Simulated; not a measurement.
Reaction (ligand exchange at a Y–N bond): `[CH3][Y]([NH2])[F]` + H–F → `[CH3][Y]([F])[F]` + NH₃

Calculated with an electronic-structure code (gas phase, PBE0-D4/def2-TZVP geometries, no zero-point term in ΔE). CCSD(T)/CBS is the MP2 limit (def2-TZVPP, def2-QZVPP) plus CCSD(T) − MP2 in def2-TZVPP, frozen cores. This one scheme is used for every species. Functionals use def2-TZVPP. B3LYP here is the variant with VWN-RPA as its local correlation; programs differ in this. HSE06 is defined as in plane-wave codes. def2 core potentials past Kr. For Y outer-core shells are correlated without core-valence functions, which leaves a few kJ/mol of doubt a bond. One conformer a species, not always the lowest.

| level | ΔE (kJ/mol) | difference from CCSD(T)/CBS |
| --- | --- | --- |
| LDA (SPW92) | -130.8 | -2.7 |
| PBE-D4 | -134.5 | -6.4 |
| revPBE-D4 | -134.2 | -6.1 |
| r2SCAN-D4 | -138.0 | -9.9 |
| B97M-V | -142.3 | -14.2 |
| PBE0-D4 | -131.3 | -3.2 |
| B3LYP-D4 | -136.5 | -8.4 |
| r2SCANh-D4 | -136.2 | -8.1 |
| r2SCAN0-D4 | -133.9 | -5.8 |
| BHLYP-D4 | -135.3 | -7.2 |
| CAM-B3LYP-D4 | -139.4 | -11.3 |
| ωB97X-V | -137.9 | -9.8 |
| ωB97M-V | -134.1 | -6.0 |
| B2PLYP | -134.4 | -6.3 |
| PBE-QIDH | -128.3 | -0.2 |
| PBE | -136.1 | -8.0 |
| revPBE | -136.8 | -8.7 |
| BLYP | -141.9 | -13.8 |
| r2SCAN | -138.6 | -10.5 |
| PBE0 | -132.7 | -4.6 |
| B3LYP | -138.8 | -10.7 |
| r2SCAN0 | -134.5 | -6.4 |
| HSE06 | -132.2 | -4.1 |
| BHLYP | -137.7 | -9.6 |
| CAM-B3LYP | -140.9 | -12.8 |
| LC-ωPBE | -141.3 | -13.2 |
| RPA@PBE/def2-TZVPP | -121.0 | 7.1 |
| HF/def2-SVP | -147.9 | -19.8 |
| MP2/def2-SVP | -142.6 | -14.5 |
| CCSD/def2-SVP | -143.8 | -15.7 |
| CCSD(T)/def2-SVP | -143.1 | -15.0 |
| MP2/def2-TZVPP | -121.8 | 6.3 |
| SCS-MP2/def2-TZVPP | -124.8 | 3.3 |
| CCSD/def2-TZVPP | -123.9 | 4.2 |
| CCSD(T)/def2-TZVPP | -123.0 | 5.1 |
| HF/def2-QZVPP | -139.7 | -11.6 |
| SCS-MP2/def2-QZVPP | -128.8 | -0.7 |
| HF/CBS(def2) | -140.2 | -12.1 |
| MP2/CBS(def2) | -127.0 | 1.1 |
| CCSD/CBS(def2) | -129.1 | -1.0 |
| CCSD(T)/CBS | -128.1 | 0 |

Largest T1 diagnostic among the species: 0.015.

From PBE to PBE0 (25 % exact exchange), in def2-TZVPP and without D4, ΔE moves by +3.4 kJ/mol. In def2-TZVPP, CCSD(T) changes the Hartree–Fock value by +13.1 kJ/mol (the triples alone add +0.9 kJ/mol) and MP2 changes it by +14.3 kJ/mol.

CCSD(T)/CBS has its own doubt, a few kJ/mol and more with outer-core shells, so smaller differences from it don't rank the levels.

Wall-clock times of runs on species here (2 to 9 atoms): revPBE-D4/def2-TZVPP single point (4 runs), 0.15 to 1.7 s each on 2 to 4 threads; BHLYP-D4/def2-TZVPP single point (4 runs), 0.2 to 2.2 s each on 2 to 4 threads; r2SCAN0-D4/def2-TZVPP single point (4 runs), 0.45 to 3.6 s each on 2 to 4 threads; B97M-V/def2-TZVPP single point (4 runs), 0.45 to 8 s each on 2 to 4 threads; CCSD(T)/def2-QZVPP single point (2 runs), 0.75 to 10 s each on 2 threads; PBE0-D4/def2-TZVP vibrational analysis (4 runs), 1.2 to 75 s each on 2 to 4 threads. They ran on AMD EPYC 7R13 or Arm Neoverse V1 (where recorded). Some hosts were shared with other jobs. The program was a development build.
